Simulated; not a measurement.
`F[SiH2][CH2][GeH3]` → `F[CH2][GeH3]` + `[SiH2]` at 600 K and 1 bar (silylene formation by 1,1-elimination).

Isolated molecules relaxed with PBE0-D4/def2-TZVP; ΔE leaves out vibrations. CCSD(T)/CBS is the MP2 limit (def2-TZVPP, def2-QZVPP) plus CCSD(T) − MP2 in def2-TZVPP, frozen cores. This one scheme is used for every species. For Ge outer-core shells are correlated without core-valence functions, which leaves a few kJ/mol of doubt a bond. Scalar relativity is left out up to krypton. One conformer a species, not always the lowest.

```json
{"species": "`F[SiH2][CH2][GeH3]`", "CCSD(T)/CBS energy (Eh)": "-2507.31330", "H − E (kJ/mol)": "249.2", "S (J/(mol·K))": "459.3"}
{"species": "`F[CH2][GeH3]`", "CCSD(T)/CBS energy (Eh)": "-2216.93494", "H − E (kJ/mol)": "183.5", "S (J/(mol·K))": "368.2"}
{"species": "`[SiH2]`", "CCSD(T)/CBS energy (Eh)": "-290.19011", "H − E (kJ/mol)": "52.1", "S (J/(mol·K))": "233.9"}
```

H − E and S are ideal-gas, rigid-rotor, harmonic terms from PBE0-D4/def2-TZVP, for one conformer and one mirror image of each species. 1 Eh = 2625.50 kJ/mol, R = 8.31446 J/(mol·K).

Q: By hand: ΔE, ΔH, ΔS and ΔG.

A: ΔE = (-2216.93494) + (-290.19011) − (-2507.31330) = 0.18825 Eh = 494.3 kJ/mol. Δ(H − E) = 183.5 + 52.1 − 249.2 = -13.6, so ΔH = 480.7 kJ/mol. ΔS = 368.2 + 233.9 − 459.3 = 142.8 J/(mol·K). ΔG = 480.7 − 600 × (142.8)/1000 = 395.0 kJ/mol.

Q: By hand: the equilibrium constant, and the temperature at which ΔG would vanish if ΔH and ΔS stayed fixed.

A: log₁₀ K = −ΔG/(RT ln 10) = -34.4. ΔG = 0 at ΔH/ΔS = 3366 K, far beyond where these terms or the molecules hold.

The number of gas molecules changes by +1, which sets the sign of ΔS. A doubt of 5 kJ/mol in ΔE shifts log₁₀ K by 0.4 here. Other conformers and mirror images would add mixing entropy, several J/(mol·K) or more a flexible species. Modes under 60 cm⁻¹, often nearly free rotors, make the harmonic entropy too high. These are equilibria of isolated gas molecules and say nothing of rates. Largest T1 diagnostic: 0.014 (customary marks: 0.02 for closed shells, 0.045 for open ones).

Wall times of runs on species here (3 to 11 atoms): CCSD(T)/def2-QZVPP single point, 2.1 s on 2 threads; PBE0-D4/def2-TZVPP single point (3 runs), 0.25 to 2.7 s each on 2 to 4 threads; PBE0-D4/def2-TZVP relaxation (3 runs), 1.3 to 17 s each on 2 to 4 threads; MP2/def2-QZVPP single point (2 runs), 17 to 21 s each on 2 to 4 threads; CCSD(T)/def2-TZVPP single point (3 runs), 0.35 s to 1.8 min each on 2 to 4 threads; PBE0-D4/def2-TZVP vibrational analysis (3 runs), 0.9 s to 2.2 min each on 2 to 4 threads. The processor was Arm Neoverse V1 (where recorded). Some hosts were shared, and the program was a development build.
